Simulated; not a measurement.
Reactions of CH₆BNSi, SMILES `B[SiH2]C=N`.

Gas-phase electronic energies from the program, PBE0-D4/def2-TZVP geometries. CBS: MP2 limit from def2 TZ/QZ plus the TZ coupled-cluster correction, frozen cores. This one scheme is used for every species. For Ga, Ge, Se outer-core shells are correlated without core-valence functions, which leaves a few kJ/mol of doubt a bond. Scalar relativity is left out up to krypton. One conformer a species, not always the lowest.

| reaction | MP2/CBS(def2) (kJ/mol) | CCSD/CBS(def2) (kJ/mol) | CCSD(T)/CBS(def2) (kJ/mol) |
| --- | --- | --- | --- |
| `B[SiH2]C=N` + `[SH][GeH3]` → `B[S][GeH3]` + `N=C[SiH3]` | -126 | -115 | -117 |
| `B[SiH2]C=N` + `BS` → `BSB` + `N=C[SiH3]` | -98 | -88 | -88 |
| `B[SiH2]C=N` + `N[SiH3]` → `N=C[SiH2][SiH2]N` + BH₃ | -27 | -23 | -24 |
| `B[SiH2]C=N` + `N[SiH2][SeH]` → `N=C[SiH2][SiH2]N` + `B[SeH]` | -50 | -47 | -51 |
| `B[SiH2]C=N` + `C=C[SiH2]N` → `BN[SiH2]C=C` + `N=C[SiH3]` | -169 | -162 | -163 |
| `B[SiH2]C=N` + `C[SiH](F)[SiH2]N` → `B[SiH2][SiH](C)F` + `N=C[SiH2]N` | -24 | -22 | -23 |
| `B[SiH2]C=N` + `F[SiH2][SiH3]` → `B[SiH2][SiH3]` + `N=C[SiH2]F` | -22 | -20 | -21 |
| `B[SiH2]C=N` + `O[Si](O)(O)O` → `BO[Si](O)(O)O` + `N=C[SiH3]` | -154 | -150 | -149 |
| `B[SiH2]C=N` + `C[SiH2]O[SiH2]F` → `B[SiH2]O[SiH2]F` + `C[SiH2]C=N` | 11 | 11 | 11 |
| `B[SiH2]C=N` + `[CH3][GaH][NH2]` → `B[SiH2]C` + `N=[CH][GaH][NH2]` | 2 | 0 | 1 |

Largest T1 diagnostic: 0.015, for `BS`.

Wall-clock times of runs on species here (4 to 13 atoms): PBE0-D4/def2-TZVP relaxation (27 runs), 2 s to 4 min each on 2 to 4 threads, plus one NVIDIA H100 GPU for one of the runs; PBE0-D4/def2-TZVP vibrational analysis (25 runs), 3.5 s to 5.3 min each on 2 to 4 threads, plus one NVIDIA H100 GPU for one of the runs. They ran on various AMD EPYC and Arm Neoverse processors (where recorded). Some hosts and some GPUs were shared with other jobs. The program was a development build.
